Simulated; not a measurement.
Reactions of C2H4Cl2Ge, SMILES `C=[CH][GeH]([Cl])[Cl]`.

Gas-phase electronic energies from the program, PBE0-D4/def2-TZVP geometries. CCSD(T)/CBS adds triple-zeta CCSD(T) − MP2 to the extrapolated MP2 energy (def2 sets, frozen cores). This one scheme is used for every species, atoms too. For atomizations the MP2-based limit and the directly extrapolated one differ by several kJ/mol either way, and by 10 to 25 for some Ge, Se and Sn compounds, so smaller differences from it don't rank the levels. Open shells (•) are unrestricted, without spin–orbit coupling. Spin–orbit coupling would lower the free atoms: a little for C, Cl; clearly for Ge. def2 core potentials past Kr. Bonds to Ge, In, Se are less sure, by a few kJ/mol each and by 10 to 20 or more in all where they break to atoms, as the def2 sets lack core-valence functions. Scalar relativity is left out up to krypton. Each species was taken in one conformer, which may not be the lowest.

```csv
reaction,MP2/CBS(def2) (kJ/mol)
`C=[CH][GeH]([Cl])[Cl]` + H₂ → `C=[CH][GeH2][Cl]` + HCl,69
`C=[CH][GeH]([Cl])[Cl]` + CH₃NH₂ → `C=CNC` + `[Cl][GeH2][Cl]`,39
`C=[CH][GeH]([Cl])[Cl]` + CH₄ → `[CH3][GeH]([Cl])[Cl]` + ethylene,5
`C=[CH][GeH]([Cl])[Cl]` → Cl• + `C=[CH][GeH][Cl]`•,459
`C=[CH][GeH]([Cl])[Cl]` + H₂O → `[OH][GeH]([Cl])[Cl]` + ethylene,-31
`C=[CH][GeH]([Cl])[Cl]` + `[OH][InH2]` → `C=C[O][InH2]` + `[Cl][GeH2][Cl]`,62
`C=[CH][GeH]([Cl])[Cl]` → `[Cl][Ge][Cl]` + ethylene,59
`C=[CH][GeH]([Cl])[Cl]` → `C=CCl` + `[Cl][GeH]`,262
`C=[CH][GeH]([Cl])[Cl]` + `[GeH3][Se][GeH3]` → `[Cl][GeH]([Cl])[GeH3]` + `C=C[Se][GeH3]`,71
`C=[CH][GeH]([Cl])[Cl]` → 2 C• + 2 Cl• + Ge• + 4 H•,3277
```

Question: Give the CCSD(T)/CBS values in the same order. (Best estimate.)

Answer: The calculation gave: 59, 37, 3, 423, -34, 56, 46, 243, 69, 3213 kJ/mol.

Largest T1 diagnostic: 0.022, for `C=[CH][GeH][Cl]`•.

Wall-clock times of runs on species here (2 to 11 atoms): PBE0-D4/def2-TZVP relaxation (21 runs), 0.15 to 56 s each on 2 to 4 threads, plus one NVIDIA H100 GPU for one of the runs; PBE0-D4/def2-TZVP vibrational analysis (21 runs), 0.15 s to 3.2 min each on 2 to 4 threads, plus one NVIDIA H100 GPU for one of the runs. They ran on various AMD EPYC, Arm Neoverse and Intel Xeon processors (where recorded). Some hosts and some GPUs were shared, and the program was a development build.
